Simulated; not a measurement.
The einsteinium ion Es3+, 96 electrons, occupied as [Rn] 5f8 6f2 (not the ground configuration). Method: scalar-relativistic Kohn-Sham, r2SCAN, spin-polarised, spherical densities, finite nucleus; open shells are filled with parallel spins first (spin-orbit coupling, left out, can overturn this in heavy ions); meta-GGA in the generalised Kohn-Sham scheme; Fermi nuclear charge, rms radius 5.85 fm (estimated from 0.836 A^(1/3) + 0.57 fm); computed with a radial shooting solver on a logarithmic mesh with Libxc functionals.

X-ray form factor f0, the Fourier transform of the density (f0(0) = 96):

sin(theta)/lambda (1/angstrom),f0 (electrons)
0.05,94.676
0.1,91.521
0.15,87.689
0.2,83.550
0.25,79.184
0.3,74.773
0.4,66.582
0.5,59.735
0.6,54.112
0.8,45.339
1,38.736
1.25,32.440
1.5,27.421
2,19.891

Cost: the calculation behind this needed 0.34 s on one thread of Intel Xeon Platinum 8375C. The host was shared, so the time is rough.
